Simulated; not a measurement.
Reaction (ligand exchange at the Si–O bond): `O[SiH2]O[SiH](F)F` + `CN[SiH3]` → `CN([SiH3])[SiH2]O` + `O[SiH](F)F`

Program: an electronic-structure code. Geometries: PBE0-D4/def2-TZVP. ΔE: electronic, gas phase. CCSD(T)/CBS adds triple-zeta CCSD(T) − MP2 to the extrapolated MP2 energy (def2 sets, frozen cores). Functionals use def2-TZVPP. Each species was taken in one conformer, which may not be the lowest.

**Question.** Is it downhill or uphill in electronic energy at CCSD(T)/CBS, and by how much? (An estimate is asked.)

**Answer.** Computed: Uphill: ΔE = +52.5 kJ/mol.

**Question.** What do these levels give: ωB97X-V, PBE0, CCSD/def2-TZVPP, SCS-MP2/def2-QZVPP, HF/CBS(def2), CCSD/CBS(def2)? (An estimate is asked.)

**Answer.** Computed: ωB97X-V 53.8, PBE0 53.1, CCSD/def2-TZVPP 55.9, SCS-MP2/def2-QZVPP 55.9, HF/CBS(def2) 79.5, CCSD/CBS(def2) 56.9 kJ/mol.

Largest T1 diagnostic among the species: 0.012.

From PBE to PBE0 (25 % exact exchange), in def2-TZVPP and without D4, ΔE moves by +3.9 kJ/mol. In def2-TZVPP, CCSD(T) changes the Hartree–Fock value by −25.9 kJ/mol (the triples alone add −4.4 kJ/mol) and MP2 changes it by −28.2 kJ/mol.

Wall times of runs on species here: PBE0-D4/def2-TZVP vibrational analysis (2 runs), 49 s to 2.8 min each. They ran on 2 threads (processor not recorded). Development build of the program.
